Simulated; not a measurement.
Results of a calculation; reference values are marked as such.
Pa4+, configuration [Rn] 5f0.5 6d0.5 (fractional occupations, a model configuration). Level of theory: scalar-relativistic Kohn-Sham, PBE, spin-unpolarised, spherical densities, finite nucleus; Fermi nuclear charge, rms radius 5.6995 fm (a radial shooting solver on a logarithmic mesh with Libxc functionals).

Local quantities along the radius. ELF = 1/(1 + alpha^2) is the electron localisation function; alpha = (tau - tau_W)/tau_unif compares the Pauli kinetic energy density with that of the uniform gas; r v_xc is r times the local exchange-correlation potential (hartree bohr); s = |grad rho|/(2 (3 pi^2)^(1/3) rho^(4/3)) is the reduced gradient; 4 pi r^2 rho is in e/bohr. tau is taken from the large components.

r (bohr)	ELF	alpha	r v_xc	s	4 pi r^2 rho
0.0006435	1.000	0.01820	-0.1408	1.175	11.45
0.0008721	1.000	0.02009	-0.1566	0.9972	17.35
0.001172	0.999	0.02278	-0.1777	0.8656	25.61
0.001589	0.999	0.02693	-0.2068	0.7665	37.40
0.002154	0.999	0.03346	-0.2439	0.6988	53.10
0.002919	0.998	0.04435	-0.2886	0.6588	72.62
0.003956	0.996	0.06383	-0.3395	0.6445	94.43
0.005318	0.990	0.1005	-0.3920	0.6545	114.4
0.007208	0.968	0.1814	-0.4433	0.6879	128.2
0.009768	0.878	0.3720	-0.4851	0.7324	130.2
0.01324	0.609	0.8012	-0.5135	0.7335	121.6
0.0178	0.357	1.343	-0.5355	0.5842	115.2
0.02412	0.403	1.217	-0.6118	0.3416	128.6
0.03269	0.657	0.7224	-0.7645	0.2888	161.5
0.04431	0.737	0.5967	-0.8777	0.3942	178.1
0.06005	0.510	0.9792	-0.8991	0.4737	155.2
0.08073	0.360	1.333	-0.9319	0.2888	142.0
0.1094	0.636	0.7568	-1.160	0.2267	167.8
0.1483	0.646	0.7405	-1.234	0.4187	151.3
0.201	0.303	1.515	-1.129	0.3409	104.7
0.2702	0.599	0.8187	-1.401	0.1674	118.8
0.3662	0.683	0.6811	-1.489	0.4128	102.9
0.4963	0.335	1.410	-1.241	0.5218	51.33
0.6726	0.561	0.8847	-1.318	0.3291	37.69
0.9115	0.571	0.8669	-1.280	0.5568	24.94
1.226	0.354	1.349	-1.110	0.5702	12.84
1.661	0.655	0.7257	-1.129	0.6141	8.015
2.251	0.616	0.7896	-0.9059	1.234	3.199
3.051	0.114	2.784	-0.5950	2.871	0.5571
4.102	0.003	17.73	-0.3961	7.590	0.04661
5.559	0.000	149.2	-0.1560	27.27	0.001573

On this mesh the ELF has minima near r = 0.021, 0.081, 0.20, 0.50, 1.2 bohr, which separate the shells, and maxima near 0.044 (0.74), 0.13 (0.71), 0.31 (0.71), 0.78 (0.66), 1.9 (0.71).

The run behind this took 0.24 s on one thread (processor not recorded).
